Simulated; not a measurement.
Geometry (Å), basis def2-TZVPD:
```xyz
1

Mg     0.00000     0.00000     0.00000
```

Output of a run of the program:

```
Functional definition: PBE0
integrals: 0.00 GiB planned
262 factors; their error is unknown
mean field: 0.08 GiB planned
mean field evaluation 1: about -5440.4150 eV, gradient 5.8e0 eV
mean field evaluation 2: about -5440.7771 eV, gradient 4.1e0 eV
mean field evaluation 4: about -5440.8444 eV, gradient 1.4e-1 eV
mean field evaluation 8: about -5440.8819 eV, gradient 9.7e-4 eV
mean field evaluation 16: about -5440.8818 eV, gradient 7.3e-2 eV
mean field evaluation 32: about -5440.8819 eV, gradient 1.8e-2 eV
mean field -5440.88192502 eV, -199.9487227821 hartree, gradient 6.7e-5 eV, S^2 0.756055; 4 other end points of the search recorded, 0 dependent functions left out
reference -5440.88194512 eV, -199.9487235210 hartree; 7, 6 occupied and 28, 29 virtual orbitals, 262 factors
Total energy: -5440.88194512 eV, -199.9487235210 hartree
```

**Question.** Write an input that produces this run.

**Answer.** This is not unique; one that fits is 
Input:
```yaml
crystal:
  periodic: [false, false, false]
  atoms:
    - {symbol: Mg, position_ang: [0.00000000, 0.00000000, 0.00000000]}
basis:
  gaussian:
    orbitals: def2-TZVPD
hamiltonian:
  xc: {name: PBE0}
total_charge: -1
magnetization: {spin_polarized: true, initial_magnetization: 1}
scf: {lower_state_search: full}
```
